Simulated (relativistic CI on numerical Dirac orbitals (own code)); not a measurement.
Ac44+: sensitivity of the levels to the model

Base calculation: Dirac-Coulomb-Breit CI, KLI orbitals optimised for each configuration, model QED (radiative potential, 1s self-energy scaled to tabulated hydrogen-like ionisation energies), unscaled Slater integrals.

Configuration list (outside the closed core [Ar] 3d10): 4s²4p⁶4d⁹, 4s²4p⁶4d⁸4f, 4s²4p⁵4d¹⁰, 4s²4p⁵4d⁹4f, 4s4p⁶4d¹⁰, 4s4p⁶4d⁹4f, 4s²4p⁶4d⁸5s, 4s²4p⁶4d⁷4f5s, 4s²4p⁶4d⁸5p, 4s²4p⁵4d⁹5s, 4s²4p⁶4d⁸5f, 4s²4p⁶4d⁷5s5p, 4p⁶4d¹⁰4f, 4s²4p⁵4d⁹5d, 4s4p⁶4d⁹5s, 4s²4p⁶4d⁸6p, 4p⁶4d¹⁰5p, 4p⁶4d⁹4f², 4p⁶4d⁸4f³, 4p⁵4d¹⁰4f², 4p⁵4d⁹4f³, 4p⁶4d⁸4f²5s, 4p⁶4d¹⁰5s, 4p⁵4d¹⁰4f5s, 4p⁶4d⁹5s², 4p⁶4d⁸4f5s², 4p⁵4d¹⁰5s², 4p⁵4d⁹4f5s². Double excitations out of closed p, d and f shells are left out; levels of such configurations are missing from the list, as are those of other unlisted configurations, and high levels can miss mixing partners. These lack a partner that the ground configuration has and come out too high: 4s²4p⁶4d⁸5p, 4s²4p⁵4d⁹5s, 4s²4p⁶4d⁸5f, 4s²4p⁵4d⁹5d, 4s²4p⁶4d⁸6p.

The lowest level and the first level of each name with at least 55 % of one term (blank where a level has no safe partner in the second run):

```csv
Level,Base (cm⁻¹),Shift (cm⁻¹)
4s²4p⁶4d⁹ ²D5/2,0,0
4s²4p⁶4d⁹ ²D3/2,370685,-2
4s²4p⁶4d⁸4f ⁴I°15/2,2255209,+1273
4s²4p⁶4d⁸4f ⁴H°13/2,2277944,+1273
4s²4p⁶4d⁸4f ⁴F°3/2,2479193,+1275
4s²4p⁶4d⁸4f ⁴I°11/2,2532532,+1273
4s²4p⁶4d⁸4f ²K°13/2,2557017,+1273
4s²4p⁶4d⁸4f ²K°15/2,2655674,+1273
```

At this charge energies of transitions that change n are usually good to better than 1 %, and those within a shell (Δn = 0) to a few per cent.

One thing was changed in a second run, which moved the levels as shown. Which?
A. non-relativistic limit
B. QED terms removed
C. configuration mixing switched off
D. P86 correlation estimate
E. Breit term removed

D. P86 correlation estimate. A correlation estimate moves all levels of a configuration together before mixing; mixed levels move by a weighted share.

LS names give the leading component of a level, which can be under half, so a name can repeat, a term be missing and a line seem to break the LS rules.

Timing: two timed runs behind this took 8.7 s of wall time each, on one thread of Arm Neoverse V1. The hosts were shared, so the times are rough.
